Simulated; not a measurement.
Results of a calculation; reference values are marked as such.
Spin polarisation of the 5f12 shell in Fm. Start: [Rn] 5f(up 6, down 6) 7s2; electrons of 5f are moved from spin down to spin up, other shells keep equal spins. Code: a radial shooting solver on a logarithmic mesh with Libxc functionals. Model: scalar-relativistic Kohn-Sham, PBE, spin-polarised, spherical densities, point nucleus.

| moment (Bohr magnetons) | E - E(0) (eV) | e(5f up) (eV) | e(5f down) (eV) | 7s down minus up (eV) |
|---|---|---|---|---|
| 0 | 0.000 | -4.970 | -4.970 | 0.000 |
| 0.5 | -0.036 | -5.110 | -4.825 | 0.021 |
| 1 | -0.142 | -5.246 | -4.677 | 0.041 |
| 1.5 | -0.320 | -5.379 | -4.525 | 0.062 |
| 2 | -0.569 | -5.507 | -4.369 | 0.083 |

At moment 2 the spin-polarisation energy is -0.569 eV and the 5f exchange splitting 1.138 eV, that is 0.569 eV per Bohr magneton; E = -I m^2/4 would give I = 0.569 eV.

Cost: 5 timed runs behind this took 0.35 to 0.42 s of wall time each (median 0.38 s), on one thread (processor not recorded).
